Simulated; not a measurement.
**Ligand exchange: C4H10S + GaH(CH3)(SH) → C3H8S2 + GaH(CH3)2**

Species: C4H10S (1-butanethiol) `CCCCS`, singlet; GaH(CH3)(SH), singlet; C3H8S2 `SCCCS`, singlet; GaH(CH3)2, singlet. The partners trade CH3 for SH: C–CH3 and Ga–SH bonds give way to C–SH and Ga–CH3.

Shapes, held fixed at every level: PBE0-D4/def2-TZVP. Flexible molecules stand in one conformer, not always the lowest. Programs: an electronic-structure code. Electronic energies: no zero-point or thermal term.

Q: Estimate ΔE of this reaction.

A: The highest level, CCSD(T)/def2-TZVPP, gives ΔE = +126.1 kJ/mol; the levels span +123.7 to +146.5. The column of differences is taken from that level and isn't an error. No measured value is set beside it here. Relativity is left out for Ga unless named. Correlated rows may include outer-core shells of Ga, which these sets cover unevenly.

```csv
level,kind,ΔE (kJ/mol),less CCSD(T)/def2-TZVPP
HF/def2-SVP,Hartree–Fock,+146.5,+20.4
HF/def2-TZVPP,Hartree–Fock,+139.1,+13.0
PBE-D4/def2-TZVPP,GGA,+123.7,-2.4
B3LYP-D4/def2-TZVPP,global hybrid,+125.9,-0.2
B2PLYP/def2-TZVPP,double hybrid,+127.9,+1.8
MP2/def2-SVP,perturbation theory,+138.3,+12.2
CCSD/def2-SVP,coupled cluster or CI,+140.2,+14.1
CCSD(T)/def2-TZVPP,coupled cluster or CI,+126.1,0.0
```

Time and hardware: 23 timed runs behind this (inputs of 8 to 15 atoms) needed 1.9 s to 18 min of wall time each (median 4.7 s), on 2 to 4 threads of Arm Neoverse V1 or Intel Xeon 6975P-C (where recorded). Some hosts were shared with other jobs. The program was a development build.
